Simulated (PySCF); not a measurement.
Level of theory: ωB97X-D3(BJ)/def2-TZVP single points in PySCF, grid level 2; every species was optimised with PBE0-D3(BJ)/def2-SVP. Enthalpies at 298.15 K use unscaled GFN2-xTB harmonic frequencies. These were taken at the GFN2-xTB minima.

**Question.** Rank by proton affinities (298 K, kJ/mol) at the best site tried, lowest first.
A. dimethyl carbonate, `COC(=O)OC` (C3H6O3)
B. 4-(trifluoromethyl)pyridine, `FC(F)(F)c1ccncc1` (C6H4F3N)
C. 4-aminobenzaldehyde, `Nc1ccc(C=O)cc1` (C7H7NO)
D. 1,2-dimethylimidazole, `Cc1nccn1C` (C5H8N2)
E. `CN(C)C(=O)C(F)(F)F` (C4H6F3NO)
F. N,N-dimethylaniline, `CN(C)c1ccccc1` (C8H11N)

**Answer.** A (820), E (859), B (911), C (923), F (957), D (1003).

Sites or products: 2,2,2-trifluoro-N,N-dimethylacetamide: `CN(C)C(=[OH+])C(F)(F)F`; N,N-dimethylaniline: `C[NH+](C)c1ccccc1`; 4-(trifluoromethyl)pyridine: `FC(F)(F)c1cc[nH+]cc1`; 4-aminobenzaldehyde: `Nc1ccc(C=[OH+])cc1`; 1,2-dimethylimidazole: `Cc1[nH+]ccn1C`; dimethyl carbonate: `COC(=[OH+])OC`.

Others at the same level:
| molecule | proton affinities (298 K, kJ/mol) at the best site tried |
| --- | --- |
| 3-(methylthio)aniline, `CSc1cccc(N)c1` (C7H9NS) | 938 |
| 2-methoxypyridine, `COc1ccccn1` (C6H7NO) | 940 |
| trimethylphosphine oxide, `CP(C)(C)=O` (C3H9OP) | 942 |
| `Cc1cnn(C)c1` (C5H8N2) | 947 |
| `C=C(C)O[Si](C)(C)C` (C6H14OSi) | 959 |

Run times: 11 timed runs behind this (inputs of 12 to 22 atoms) took 69 s to 26 min of wall time each (median 8.7 min), on one thread of various Arm Neoverse and Intel Xeon processors. The hosts were shared, so the times are rough.
